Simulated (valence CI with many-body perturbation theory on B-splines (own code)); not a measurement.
# Hyperfine factors and g values of Po11+

Calculated by valence CI with perturbative core correlation (CI+MBPT): five valence electrons over a frozen Dirac-Fock core [Xe] 4f14, radial functions for each j: 7 s, 7 p, 8 d, 6 f, 4 g, 1 h, with the one-electron correlation potential Σ1, the two-electron term Σ2, the three-electron term Σ3, Breit, model QED; selected CI, second order for the rest, scaled by the run's own slope (own B-spline code, finite nucleus).

No measured levels were compared; by estimate terms of the open shell hold to 2 to 4 % of their energy, and close levels can change places. Among the levels kept, up to 850 cm⁻¹ of a level comes from second order outside the variational space, and about a tenth of that is noise between levels of different J, which matters for small intervals. Only levels of the ground parity were solved; by the run's estimate the other parity begins above the list, which can be wrong where configurations are misplaced.

A/g_I is the dipole constant over the nuclear g factor μ/I (μ in nuclear magnetons, uniformly magnetised nucleus), B/Q the quadrupole constant per barn. Both hold the static response of the core; the bare values leave it out. Large factors of s and p1/2 electrons are usually good to 5 to 10 %; those of open d and f shells near neutrality can be off by tens of per cent, and small factors of p3/2, d and f electrons come from cancelling terms and can be off by a factor of two or in sign, in half-filled shells by more. B is blank for J = 1/2, where it vanishes, and for nearly pure S terms. Energies count from the lowest level.

Levels are named by their leading jj configuration (3d3/2^4 stands for four electrons in 3d with j = 3/2), which in mixed levels can hold well under half, so a name can repeat and another be missing. Letters in brackets count levels of one name in rising energy.

```tsv
Level	E (cm⁻¹)	g	A/g_I (MHz)	A/g_I bare	B/Q (MHz/b)	B/Q bare
(5d3/2^4 5d5/2) J=5/2	0	1.647	-1500	1020	1950	1600
(5d3/2^3 5d5/2^2) J=5/2 [a]	23812	1.197	912	1490	2770	2420
(5d3/2^3 5d5/2^2) J=7/2 [a]	38966	1.146	1760	2300	4510	4010
(5d3/2^3 5d5/2^2) J=3/2 [a]	40464	1.260	1570	2730	3630	3220
(5d3/2^3 5d5/2^2) J=11/2	42244	1.153	2170	2880	-379	-466
(5d3/2^3 5d5/2^2) J=9/2	45916	1.158	1910	2580	4040	3560
(5d3/2^3 5d5/2^2) J=5/2 [b]	47063	1.129	1970	2490	857	819
(5d3/2^3 5d5/2^2) J=1/2	49922	1.779	-3540	-961		
(5d3/2^3 5d5/2^2) J=7/2 [b]	56444	1.129	2360	2980	-3490	-3080
(5d3/2^2 5d5/2^3) J=5/2 [a]	62232	1.225	856	1580	40.9	-0.744
(5d3/2^2 5d5/2^3) J=7/2 [a]	68504	1.210	1320	2120	-1410	-1260
(5d3/2^3 5d5/2^2) J=3/2 [b]	69285	0.797	5420	5030	-3680	-3280
(5d3/2^2 5d5/2^3) J=11/2	70730	1.062	2640	2940	168	146
(5d3/2^2 5d5/2^3) J=9/2 [a]	73552	1.149	1910	2510	-804	-721
(5d3/2^2 5d5/2^3) J=1/2 [a]	74208	0.700	7150	6700		
(5d3/2^2 5d5/2^3) J=3/2 [a]	77692	1.197	1660	2460	261	212
(5d3/2^2 5d5/2^3) J=13/2	78159	1.076	2700	3100	-5.85	-3.20
(5d3/2^2 5d5/2^3) J=5/2 [b]	80216	1.011	3140	3300	-1010	-840
(5d3/2^2 5d5/2^3) J=9/2 [b]	88409	1.111	2310	2810	395	365
(5d3/2^2 5d5/2^3) J=7/2 [b]	90277	0.994	3570	3770	-209	-145
(5d3/2^2 5d5/2^3) J=5/2 [c]	91593	1.035	2990	3240	988	838
(5d3/2^2 5d5/2^3) J=3/2 [b]	96246	0.811	5160	4750	425	410
(5d3/2^2 5d5/2^3) J=1/2 [b]	100130	1.869	-4030	-1060		
(5d3/2^2 5d5/2^3) J=7/2 [c]	100160	1.063	2980	3400	745	649
(5d3/2 5d5/2^4) J=5/2 [a]	103970	1.228	713	1420	-2320	-2060
(5d3/2^2 5d5/2^3) J=9/2 [c]	109230	1.103	2370	2840	2800	2600
(5d3/2 5d5/2^4) J=7/2 [a]	114240	1.195	1430	2160	-5970	-5320
(5d3/2 5d5/2^4) J=11/2	118160	1.069	2670	3020	203	320
(5d3/2 5d5/2^4) J=3/2 [a]	119580	0.892	3640	3230	-3840	-3430
(5d3/2 5d5/2^4) J=5/2 [b]	126470	1.133	1970	2490	2870	2630
(5d3/2 5d5/2^4) J=9/2	128750	1.112	2230	2700	-6430	-5750
(5d3/2^2 5d5/2^3) J=3/2 [c]	130860	1.219	1540	2460	-2480	-2210
(5d3/2^2 5d5/2^3) J=5/2 [d]	133590	1.106	2100	2510	-712	-604
(5d3/2 5d5/2^4) J=7/2 [b]	136470	0.971	3490	3510	5810	5170
(5d3/2 5d5/2^4) J=1/2	149730	0.985	471	-369		
(5d5/2^5) J=5/2	167220	1.169	1530	2130	-5470	-4860
(5d3/2 5d5/2^4) J=3/2 [b]	167660	0.882	5040	5000	5690	5100
(5d3/2^4 6s) J=1/2	365840	2.604	127000	120000		
(5d3/2^3 5d5/2 6s) J=3/2 [a]	386670	1.791	38300	36700	1840	1610
(5d3/2^3 5d5/2 6s) J=1/2	398180	1.023	-28600	-26400
```

The run behind this took 11 min on one thread of Intel Xeon at 2.3 GHz. The host was shared with other jobs, which can slow a run.
